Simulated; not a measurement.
Consider the ligand exchange at the Si–N bond: `CN[Si](O)(F)Cl` + NH₃ → `N[Si](O)(F)Cl` + CH₃NH₂.

Calculated with an electronic-structure code (gas phase, PBE0-D4/def2-TZVP geometries, no zero-point term in ΔE). CCSD(T)/CBS is the MP2 limit (def2-TZVPP, def2-QZVPP) plus CCSD(T) − MP2 in def2-TZVPP, frozen cores. This one scheme is used for every species. One conformer a species, not always the lowest.

```csv
species,SCS-MP2/def2-TZVPP energy (Eh)
`CN[Si](O)(F)Cl`,-1019.48343
NH₃,-56.45777
`N[Si](O)(F)Cl`,-980.27519
CH₃NH₂,-95.66487
```

(1) Work out ΔE.

Largest T1 diagnostic among the species: 0.010.

Results:

(1) ΔE = (-980.27519) + (-95.66487) − (-1019.48343) − (-56.45777) = 0.00114 Eh = +0.7 kcal/mol. CCSD(T)/CBS gives +0.8 kcal/mol.

The D4 term adds +1.4 kcal/mol with B3LYP and +0.8 kcal/mol with PBE0; it sums over pairs of atoms, weighted by their polarisabilities, and B3LYP, whose exchange is more repulsive, gets the larger term. In def2-TZVPP, CCSD(T) changes the Hartree–Fock value by +1.8 kcal/mol (the triples alone add +0.3 kcal/mol) and MP2 changes it by +2.0 kcal/mol.

B3LYP here is the variant with VWN-RPA as its local correlation; programs differ in this.

Wall times of runs on species here (4 to 11 atoms): PBE0-D4/def2-TZVPP single point (4 runs), 0.46 to 3.8 s each; CCSD(T)/def2-TZVPP single point (4 runs), 1.6 s to 4.9 min each. They ran on 2 to 4 threads of various AMD EPYC and Arm Neoverse processors (where recorded). Some hosts were shared with other jobs. The program was a development build.
